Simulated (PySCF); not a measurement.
Complete the spectrum of C6H10O

Compound: C₆H₁₀O.
Cartesian coordinates in Å at the PBE0-D3(BJ)/def2-SVP level; atoms count from 1:
```xyz
17
C6H10O angstrom
C     -1.2984    0.0608    0.8436
C     -1.0690    0.9396   -0.4086
C      0.0802    0.1784   -1.0898
C      1.3902    0.4215   -0.3224
C      1.1615   -0.4576    0.9297
C     -0.2345   -1.0292    0.6307
O     -0.2158   -1.1762   -0.7819
H     -1.1637    0.6025    1.7911
H     -2.3054   -0.3798    0.8474
H     -0.8039    1.9804   -0.1724
H     -1.9566    0.9570   -1.0567
H      0.1456    0.3083   -2.1779
H      2.2505    0.0701   -0.9095
H      1.5524    1.4840   -0.0898
H      1.1942    0.1051    1.8740
H      1.9025   -1.2669    0.9940
H     -0.4546   -1.9951    1.1037
```

Theory: PySCF 2.14.0, density-fitted response routines, TDDFT B3LYP/def2-SVPD, vertical, gas phase, core orbitals frozen in the response.

Orbital energies (eV): HOMO-3 -9.27, HOMO-2 -8.80, HOMO-1 -8.29, HOMO -7.25, LUMO 0.35, LUMO+1 1.09, LUMO+2 1.22.

Lowest singlets, with some entries withheld (?).

| state | E (eV) | f | main configurations (H = HOMO, L = LUMO) |
| --- | --- | --- | --- |
| S1 | 6.70 | 0.016 | H→L (98%) |
| S2 | ? | 0.0000 | H→L+1 (97%) |
| S3 | 7.53 | ? | H→L+2 (99%) |
| S4 | 7.74 | 0.0000 | ? |
| S5 | 7.78 | 0.0013 | ? |
| S6 | ? | 0.035 | H→L+4 (84%), H→L+6 (13%) |
| S7 | 8.26 | 0.0082 | ? |
| S8 | 8.29 | 0.0070 | H→L+6 (82%), H→L+4 (14%) |
| S9 | 8.30 | ? | H→L+5 (99%) |
| S10 | 8.45 | ? | H→L+7 (93%) |

Fill in the withheld entries.

- S2: E = 7.50 eV
- S3: f = 0.0006
- S4: H-1→L (97%)
- S5: H→L+3 (98%)
- S6: E = 8.11 eV
- S7: H-2→L (98%)
- S9: f = 0.0033
- S10: f = 0.0000

What is the vertical ionisation energy by ΔSCF at this level?

9.61 eV; −ε(HOMO) is 7.25 eV.

What is the mean static polarisability from the same response equations?

69.2 au (10.26 Å³), with principal values 63.8, 71.7 and 72.3 au.

Where do the lowest triplets lie (Tamm–Dancoff)?

T1 6.61 eV, H→L (97%); T2 7.45 eV, H→L+2 (96%); T3 7.45 eV, H→L+1 (88%), H-1→L (10%); T4 7.61 eV, H-1→L (87%), H→L+1 (10%). E(S1) − E(T1) = +0.09 eV.

The TDDFT B3LYP/def2-SVPD run behind this (17 atoms in its input) took 98 s of wall time on one thread (processor not recorded).
